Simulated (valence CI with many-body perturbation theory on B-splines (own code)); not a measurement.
**Forbidden lines of Ts13+**

Method: configuration interaction combined with many-body perturbation theory (CI+MBPT): four valence electrons over a frozen Dirac-Fock core [Rn] 5f14, radial functions for each j: 9 s, 9 p, 10 d, 8 f, 5 g, 3 h, 1 i, with the one-electron correlation potential Σ1, the two-electron term Σ2, the three-electron term Σ3, Breit, model QED; selected CI, second order for the rest (own B-spline code, finite nucleus).

No measured spectrum was set against this ion. As an estimate, terms of the open shell hold to 2 to 4 % of their energy, and close levels can change places. Core correlation moves these levels by up to 16000 cm⁻¹, and in measured spectra 5 to 20 % of such shifts remained as error; rates that hang on mixing are uncertain with them. The list stops below the first excitations out of the core. The start configuration was taken from a lighter ion of the sequence.

Lines 51 to 100 of 120 in falling wavelength, among levels below 48.749 eV, chosen from the decays that carry over 1 % of a level's rate. Wavelengths and rates use the calculated energies, so an error of 3000 cm⁻¹ moves a line at 148.5 nm by 4.5 % and its rate by three times that or more. Electric multipoles are in the length gauge, E1 and E2 with the static RPA response of the core. Weak lines are less certain than strong ones. Lines between different terms over intervals too small for the method are left out, as are lines whose strength nearly cancels.

Levels are named by their leading jj configuration (3d3/2^4 stands for four electrons in 3d with j = 3/2), which in mixed levels can hold well under half, so a name can repeat and another be missing. Letters in brackets count levels of one name in rising energy.

```tsv
λ vac (nm)	Upper	Lower	Type	A (s⁻¹)	Branch %
148.6	(6d3/2^2 6d5/2^2) J=2 [a]	(6d3/2^3 6d5/2) J=1	M1	6.63e+03	82.3
148.5	(6d3/2 6d5/2^3) J=4 [b]	(6d3/2^2 6d5/2^2) J=4 [c]	M1	1.82e+03	24.1
147.9	(6d3/2 6d5/2^3) J=4 [a]	(6d3/2^2 6d5/2^2) J=4 [a]	M1	7.34e+03	69.7
147.3	(6d3/2 6d5/2^3) J=2 [a]	(6d3/2^2 6d5/2^2) J=3 [b]	M1	2.74e+03	28.5
145.2	(6d3/2 6d5/2^3) J=5	(6d3/2^2 6d5/2^2) J=5	M1	1.60e+03	27.5
143.8	(6d3/2 6d5/2^3) J=3 [b]	(6d3/2^2 6d5/2^2) J=4 [b]	M1	9.22e+02	13.0
143.6	(6d3/2 6d5/2^3) J=1 [b]	(6d3/2^2 6d5/2^2) J=2 [c]	M1	2.43e+03	26.8
143.5	(6d3/2^2 6d5/2^2) J=3 [b]	(6d3/2^3 6d5/2) J=2	M1	1.03e+02	3.2
143.1	(6d3/2 6d5/2^3) J=3 [b]	(6d3/2^2 6d5/2^2) J=2 [b]	M1	1.26e+03	17.8
141.9	(6d3/2^2 6d5/2^2) J=3 [b]	(6d3/2^3 6d5/2) J=4	M1	2.45e+03	75.8
141.6	(6d3/2 6d5/2^3) J=3 [c]	(6d3/2^2 6d5/2^2) J=2 [c]	M1	1.86e+03	29.8
141.5	(6d3/2 6d5/2^3) J=6	(6d3/2^2 6d5/2^2) J=5	M1	2.77e+03	54.9
140.8	(6d3/2^2 6d5/2^2) J=2 [b]	(6d3/2^3 6d5/2) J=2	M1	1.06e+03	71.5
140.8	(6d3/2^2 6d5/2^2) J=2 [b]	(6d3/2^3 6d5/2) J=2	E2	1.71e+01	1.2
140.4	(6d3/2 6d5/2^3) J=3 [b]	(6d3/2^2 6d5/2^2) J=3 [b]	M1	2.69e+03	38.0
140.1	(6d3/2^2 6d5/2^2) J=4 [b]	(6d3/2^3 6d5/2) J=2	E2	1.20e+01	1.1
139.4	(6d3/2 6d5/2^3) J=3 [a]	(6d3/2^2 6d5/2^2) J=2 [a]	M1	6.79e+03	57.0
139.0	(6d3/2^3 6d5/2) J=2	(6d3/2^4) J=0	E2	2.55e+01	25.7
138.6	(6d3/2^2 6d5/2^2) J=4 [b]	(6d3/2^3 6d5/2) J=4	M1	3.32e+01	3.2
136.8	(6d3/2 6d5/2^3) J=2 [a]	(6d3/2^2 6d5/2^2) J=1	M1	1.20e+03	12.4
131.9	(6d3/2 6d5/2^3) J=2 [b]	(6d3/2^2 6d5/2^2) J=2 [c]	M1	2.78e+03	40.7
131.5	(6d3/2 6d5/2^3) J=5	(6d3/2^2 6d5/2^2) J=4 [a]	M1	9.48e+02	16.3
129.6	(6d3/2 6d5/2^3) J=1 [a]	(6d3/2^2 6d5/2^2) J=2 [a]	M1	5.83e+03	39.2
129.0	(6d3/2 6d5/2^3) J=1 [a]	(6d3/2^2 6d5/2^2) J=0 [a]	M1	5.39e+03	36.2
122.9	(6d3/2^2 6d5/2^2) J=2 [c]	(6d3/2^3 6d5/2) J=3	M1	4.76e+03	71.4
122.0	(6d3/2 6d5/2^3) J=2 [a]	(6d3/2^2 6d5/2^2) J=3 [a]	M1	2.56e+03	26.6
118.5	(6d3/2 6d5/2^3) J=1 [b]	(6d3/2^2 6d5/2^2) J=2 [b]	M1	2.13e+02	2.4
117.6	(6d3/2 6d5/2^3) J=3 [c]	(6d3/2^2 6d5/2^2) J=4 [b]	M1	2.27e+02	3.7
117.2	(6d3/2 6d5/2^3) J=3 [b]	(6d3/2^2 6d5/2^2) J=3 [a]	M1	7.07e+02	10.0
116.6	(6d3/2^2 6d5/2^2) J=2 [c]	(6d3/2^3 6d5/2) J=2	M1	1.70e+03	25.5
115.7	(6d3/2 6d5/2^3) J=3 [b]	(6d3/2^2 6d5/2^2) J=4 [a]	M1	9.18e+02	13.0
115.4	(6d3/2 6d5/2^3) J=2 [a]	(6d3/2^2 6d5/2^2) J=2 [a]	M1	9.91e+01	1.0
115.3	(6d3/2^2 6d5/2^2) J=4 [c]	(6d3/2^3 6d5/2) J=3	M1	1.71e+03	87.3
115.0	(6d3/2 6d5/2^3) J=0	(6d3/2^2 6d5/2^2) J=1	M1	5.10e+03	95.4
114.4	(6d3/2^2 6d5/2^2) J=2 [b]	(6d3/2^3 6d5/2) J=1	M1	2.78e+02	18.8
112.6	(6d3/2 6d5/2^3) J=4 [b]	(6d3/2^2 6d5/2^2) J=3 [b]	M1	1.98e+03	26.3
111.1	(6d3/2 6d5/2^3) J=3 [b]	(6d3/2^2 6d5/2^2) J=2 [a]	M1	1.84e+02	2.6
110.9	(6d3/2 6d5/2^3) J=2 [b]	(6d3/2^2 6d5/2^2) J=4 [b]	E2	1.21e+02	1.8
110.4	(6d3/2 6d5/2^3) J=2 [b]	(6d3/2^2 6d5/2^2) J=2 [b]	M1	1.51e+02	2.2
109.9	(6d3/2 6d5/2^3) J=1 [b]	(6d3/2^2 6d5/2^2) J=1	M1	1.21e+03	13.3
108.8	(6d3/2 6d5/2^3) J=2 [b]	(6d3/2^2 6d5/2^2) J=3 [b]	M1	5.80e+02	8.5
108.7	(6d3/2^2 6d5/2^2) J=4 [c]	(6d3/2^3 6d5/2) J=4	E2	3.68e+01	1.9
103.2	(6d3/2 6d5/2^3) J=4 [b]	(6d3/2^2 6d5/2^2) J=5	M1	2.53e+03	33.5
102.9	(6d3/2 6d5/2^3) J=2 [b]	(6d3/2^2 6d5/2^2) J=1	M1	1.35e+03	19.8
100.5	(6d3/2^2 6d5/2^2) J=2 [d]	(6d3/2^3 6d5/2) J=3	E2	8.31e+01	10.8
100.5	(6d3/2^2 6d5/2^2) J=2 [d]	(6d3/2^3 6d5/2) J=3	M1	7.13e+01	9.3
99.19	(6d3/2 6d5/2^3) J=3 [c]	(6d3/2^2 6d5/2^2) J=3 [a]	M1	5.68e+02	9.1
97.18	(6d3/2 6d5/2^3) J=4 [b]	(6d3/2^2 6d5/2^2) J=3 [a]	M1	1.58e+02	2.1
96.25	(6d3/2^2 6d5/2^2) J=2 [d]	(6d3/2^3 6d5/2) J=2	M1	2.08e+02	27.2
96.25	(6d3/2^2 6d5/2^2) J=2 [d]	(6d3/2^3 6d5/2) J=2	E2	1.17e+01	1.5
```

The calculation behind this took 4.7 min of wall time on one thread of Arm Neoverse V2. The host was shared, so the time is rough.
